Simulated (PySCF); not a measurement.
Excitations are Tamm–Dancoff values on a coarser integration grid. The basis has no diffuse functions, so Rydberg states are missing or too high.

Cartesian coordinates (Å):
```xyz
8

B     -0.5982     0.7572    -0.1698
C      0.9081     0.6175    -0.2922
C      0.5223    -0.6479    -0.0212
N     -0.8386    -0.6856    -0.4489
H     -1.3345     1.5202     0.3628
H      1.8408     1.1121    -0.0975
H      0.9828    -1.4580     0.5384
H     -1.4826    -1.2156     0.1283
```
Charge 0, spin multiplicity 1.

Question: Estimate the HOMO, dipole moment, vertical ionisation energy (Delta-SCF), S1 excitation (TDA) and S1 oscillator strength that CAM-B3LYP-D3(BJ)/def2-TZVP (PySCF) returns for this input.

Answer: 
```json
{
 "HOMO": "-7.78 eV",
 "dipole_moment": "1.94 D",
 "vertical ionisation energy (Delta-SCF)": "8.80 eV",
 "S1 excitation (TDA)": "4.48 eV",
 "S1 oscillator strength": "0.028"
}
```
